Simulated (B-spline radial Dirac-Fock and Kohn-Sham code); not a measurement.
# Binding energies of Am⁵⁺

System: americium as Am⁵⁺ in the configuration [Rn] 5f4; nuclear rms radius 5.9048 fm (A = 243).

Method: multi-electron Dirac-Fock with separately optimised hole states, Breit and Lamb-shift corrections added in first order. Computed with a radial atomic solver. Electron correlation is not included. Energies are counted from the vacuum level.

All terms are in eV, carry their sign (relaxation lowers the binding energy) and add up to the binding energy; ⟨r⟩ is the mean radius of the orbital in the initial state.

| subshell | −ε (Koopmans) | relaxation | Gaunt | retardation | self-energy | vacuum polarisation | binding energy | ⟨r⟩ (bohr) |
| --- | --- | --- | --- | --- | --- | --- | --- | --- |
| K | 125971.0 | -105.99 | -594.88 | 57.77 | -389.35 | 101.90 | 125040.4 | 0.013 |
| L1 | 24064.0 | -62.75 | -73.51 | 5.78 | -65.06 | 16.50 | 23884.9 | 0.054 |
| L2 | 23207.6 | -68.84 | -123.67 | 11.50 | -6.72 | 2.17 | 23022.0 | 0.043 |
| L3 | 18708.6 | -62.09 | -77.01 | 18.68 | -6.01 | -0.48 | 18581.6 | 0.054 |
| M1 | 6272.9 | -34.97 | -14.70 | 1.17 | -15.28 | 3.88 | 6213.0 | 0.140 |
| M2 | 5883.1 | -36.67 | -24.69 | 1.85 | -1.97 | 0.57 | 5822.2 | 0.131 |
| M3 | 4827.5 | -32.95 | -14.85 | 3.81 | -1.61 | -0.15 | 4781.7 | 0.150 |
| M4 | 4217.8 | -36.80 | -10.97 | 1.08 | 0.96 | -0.17 | 4171.9 | 0.130 |
| M5 | 4009.1 | -35.60 | -7.70 | 1.18 | 0.43 | -0.16 | 3967.3 | 0.135 |
| N1 | 1722.3 | -15.69 | -3.39 | 0.27 | -4.10 | 1.05 | 1700.4 | 0.304 |
| N2 | 1543.6 | -15.90 | -5.83 | 0.41 | -0.44 | 0.14 | 1521.9 | 0.302 |
| N3 | 1260.4 | -13.97 | -3.13 | 0.92 | -0.35 | -0.05 | 1243.8 | 0.337 |
| N4 | 976.2 | -14.33 | -1.80 | 0.14 | 0.30 | -0.06 | 960.4 | 0.333 |
| N5 | 924.3 | -13.77 | -1.01 | 0.17 | 0.17 | -0.05 | 909.8 | 0.344 |
| N6 | 549.5 | -14.74 | 0.09 | -0.11 | 0.27 | -0.04 | 535.0 | 0.331 |
| N7 | 535.8 | -14.44 | 0.45 | -0.10 | 0.22 | -0.04 | 521.9 | 0.336 |
| O1 | 451.4 | -5.74 | -0.73 | 0.05 | -1.03 | 0.27 | 444.2 | 0.630 |
| O2 | 377.7 | -5.48 | -1.25 | 0.07 | -0.07 | 0.03 | 371.0 | 0.652 |
| O3 | 308.1 | -4.58 | -0.58 | 0.20 | -0.05 | -0.02 | 303.1 | 0.727 |
| O4 | 196.1 | -3.94 | -0.19 | 0.00 | 0.09 | -0.02 | 192.1 | 0.804 |
| O5 | 185.4 | -3.69 | -0.04 | 0.01 | 0.06 | -0.02 | 181.7 | 0.830 |
| O6,7 | 68.63 | -1.96 | 0.16 | -0.03 | 0.05 | -0.01 | 66.84 | 1.139 |
| P1 | 118.8 | -0.95 | -0.14 | 0.01 | -0.23 | 0.06 | 117.5 | 1.350 |
| P2 | 93.22 | -0.85 | -0.23 | 0.01 | -0.01 | 0.01 | 92.15 | 1.461 |
| P3 | 79.09 | -0.58 | -0.09 | 0.04 | 0.00 | -0.01 | 78.44 | 1.641 |

For the deepest level, K (1s), the Breit terms make up -0.430 % of the binding energy, QED -0.230 % and orbital relaxation -0.085 %.

Spin-orbit splittings: 2p 4440.4 eV, 3p 1040.4 eV, 3d 204.6 eV, 4p 278.1 eV, 4d 50.61 eV, 4f 13.08 eV, 5p 67.90 eV, 5d 10.35 eV.

Going to the tabulated ground configuration of the next ion removes an electron from O6,7 (5f), computed at 66.84 eV. NIST lists 67.9 ± 2 eV as the ionisation energy of this species (theoretical), +1.06 eV from the computed value, within the stated uncertainty.
